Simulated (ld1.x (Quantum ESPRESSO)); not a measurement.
hafnium: PAW pseudisation with LDA (PZ), scalar-relativistic reference atom.

ld1.x (Quantum ESPRESSO) 7.5 input, shortened:

```
&input
   title='Hf', zed=72., rel=1, dft='PZ', iswitch=3,
   config='[Xe] 4f14 5d2 6s0 6p0'
 /
 &inputp
   pseudotype=3, lpaw=.true., tm=.true., lloc=-1, rcloc=1.75,
   nlcc=.true., new_core_ps=.true.,
   which_augfun='PSQ', rmatch_augfun_nc=.true.
 /
6
6S  1  0   0.00   0.00  1.90  2.60  0.0
6S  1  0   0.00   0.80  1.90  2.60  0.0
5P  2  1   6.00   0.00  2.05  2.50  0.0
6P  3  1   0.00   0.00  2.05  2.50  0.0
5D  3  2   2.00   0.00  1.65  2.10  0.0
5D  3  2   0.00   0.85  1.65  2.10  0.0
 &test
   configts(1)='5p6 5d2 6s0 6p0'
 /
```

All-electron outer shells of the reference configuration (LDA (PZ), scalar-relativistic, ld1.x):

```tsv
shell	level (eV)	outermost node (bohr)	outermost maximum (bohr)
5p	-50.89	0.60	1.16
4f	-32.26	–	0.45
6s	-17.80	1.36	2.65
5d	-17.02	0.67	1.65
6p	-12.13	1.62	3.31
```

What the tests gave:

```
Ghost test                                : ghost state, extra bound levels that the all-electron valence spectrum of the same l lacks: s at -94.8 eV (p not tested); a true bound ghost makes a file unfit for plane-wave use (spherical-Bessel basis up to 400 Ry, 20 bohr box)
Configuration tests                       : test run stopped at test 1 of 9 (negative rho)
Lowest eigenvalue of the overlap operator : -0.43 (p channel); it is negative, so in a basis up to 400 Ry S is not positive definite and the file is unfit for use
Density cutoff estimated by the generator : 146 Ry
```

Note: ghost state, extra bound levels that the all-electron valence spectrum of the same l lacks: s at -94.8 eV (p not tested). A true bound ghost makes a file unfit for plane-wave use. Its overlap operator is not positive definite in a basis up to 400 Ry (lowest eigenvalue p -0.43), so the file is unfit for use: the generalised eigenproblem breaks down once the basis is large enough, and its test numbers describe a broken file.

Generation and tests took about 3.3 s on one core of a shared server CPU.
